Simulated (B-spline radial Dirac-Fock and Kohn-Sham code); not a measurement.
**Relativistic shifts of the levels of Hs¹⁰²⁺**

System: hassium as Hs¹⁰²⁺ in the configuration 1s2 2s2 2p2 (predicted ground configuration).

Both columns are ΔSCF binding energies of the configuration average from a radial finite-basis atomic code: non-relativistic Hartree-Fock with a point nucleus, and Dirac-Fock with a finite nucleus and the Coulomb interaction alone, averaged over the two j levels with weights 2j+1.

```tsv
shell	Hartree-Fock (eV)	Dirac-Fock (eV)	shift (eV)	shift (%)
1s	154360.9	189472.2	+35111.25	+22.75
2s	37227.4	48123.9	+10896.54	+29.27
2p	36955.2	41370.1	+4414.95	+11.95
```

Relativity binds 1s, 2s, 2p more strongly, among those listed most of all 2s in relative terms.

Values without a named source are computed, but for edge energies of neutral atoms, which are taken from tables.
